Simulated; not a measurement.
A set of 12 reactions (ligand exchange), with CCSD(T)/CBS values in kJ/mol:

| reaction | ΔE |
| --- | --- |
| `CCN([SiH3])P` + H₂S → `PS` + `CCN[SiH3]` | -14.0 |
| `[AlH2][CH2][CH2][GeH3]` + `C=C=N` → `C=C=[N][AlH2]` + `C[CH2][GeH3]` | -137.0 |
| `CC[CH](F)[AlH2]` + `BBO` → `BB[O][AlH2]` + `CCCF` | -172.6 |
| `BO[C](=C)[GeH3]` + `OC(O)F` → `OC(F)[O][GeH3]` + `BOC=C` | -49.5 |
| `N#C[O][InH][F]` + HCl → `[F][InH][Cl]` + `N#CO` | -48.8 |
| `BO[CH2][GeH3]` + `OCO[SiH3]` → `BOCO[SiH3]` + `O[CH2][GeH3]` | 3.3 |
| `O[SiH2][Si](O)(F)F` + `S[SiH](Cl)Cl` → `O[SiH2]S[SiH](Cl)Cl` + `O[SiH](F)F` | -103.5 |
| `[OH][SnH2][SH]` + NH₃ → `[NH2][SnH2][OH]` + H₂S | 72.1 |
| `[SiH3]C1CCC1` + `CC(N)O` → `CC(O)N[SiH3]` + `C1CCC1` | -50.8 |
| `OB[SiH2][SiH2]F` + `O[SiH](O)F` → `O[SiH](F)O[SiH2]F` + `OB[SiH3]` | -125.2 |
| `B[SiH](N)Cl` + H₂S → `N[SiH](S)Cl` + BH₃ | -89.3 |
| `[CH3][SnH2][CH2]F` + H–F → `F[CH2][SnH2][F]` + CH₄ | -73.9 |

Calculated with an electronic-structure code (gas phase, PBE0-D4/def2-TZVP geometries, no zero-point term in ΔE). CCSD(T)/CBS is the MP2 limit (def2-TZVPP, def2-QZVPP) plus CCSD(T) − MP2 in def2-TZVPP, frozen cores. This one scheme is used for every species. Functionals use def2-TZVPP. B3LYP here is the variant with VWN-RPA as its local correlation; programs differ in this. def2 core potentials past Kr. For Ge, In, Sn outer-core shells are correlated without core-valence functions, which leaves a few kJ/mol of doubt a bond. Scalar relativity is left out up to krypton. One conformer a species, not always the lowest. Close contacts that the SMILES don't draw, and that count in the energies: Cl···B 2.18 Å in `B[SiH](N)Cl`.

(1) Give the mean, mean absolute and largest difference (level minus CCSD(T)/CBS, kJ/mol) for: B3LYP-D4, ωB97X-V, ωB97M-V, B2PLYP, PBE, B3LYP, MP2/def2-TZVPP, SCS-MP2/def2-TZVPP, CCSD/def2-TZVPP, MP2/def2-QZVPP, SCS-MP2/def2-QZVPP, HF/CBS(def2), MP2/CBS(def2), CCSD/CBS(def2). (Estimate.)

The largest T1 diagnostic in the set is 0.017, for `N#C[O][InH][F]` (customary mark 0.02).

CCSD(T)/CBS is a level of theory with its own doubt, and the functionals carry their triple-zeta basis error, so these figures describe this set and don't rank the functionals.

Answers

(1) The calculation gave: 
```csv
level,mean,mean absolute,largest
B3LYP-D4,-1.4,4.5,-15.6
ωB97X-V,-0.9,3.8,-14.2
ωB97M-V,-0.9,2.7,-9.3
B2PLYP,-3.9,5.3,-14.1
PBE,6.7,12.0,33.6
B3LYP,-3.6,8.2,-21.9
MP2/def2-TZVPP,-2.1,4.4,-10.8
SCS-MP2/def2-TZVPP,-4.4,5.4,-13.2
CCSD/def2-TZVPP,-1.7,3.0,-6.7
MP2/def2-QZVPP,-2.6,4.2,-12.2
SCS-MP2/def2-QZVPP,-5.0,5.5,-13.5
HF/CBS(def2),-17.7,18.6,-41.6
MP2/CBS(def2),-2.6,4.0,-13.0
CCSD/CBS(def2),-2.2,2.6,-6.3
```

Wall-clock times of runs on species here (2 to 15 atoms): PBE0-D4/def2-TZVPP single point (46 runs), 0.15 to 14 s each on 2 to 4 threads, plus one NVIDIA H100 GPU for 2 of the runs; wB97X-V/def2-TZVPP single point (46 runs), 0.4 to 18 s each on 2 to 4 threads, plus one NVIDIA H100 GPU for 2 of the runs; MP2/def2-QZVPP single point (35 runs), 3.3 to 50 s each on 2 to 4 threads, plus one NVIDIA H100 GPU for 2 of the runs; PBE0-D4/def2-TZVP vibrational analysis (36 runs), 1.2 s to 5.5 min each on 2 to 4 threads. They ran on various AMD EPYC, Arm Neoverse and Intel Xeon processors (where recorded). Some hosts and some GPUs were shared with other jobs. The program was a development build.
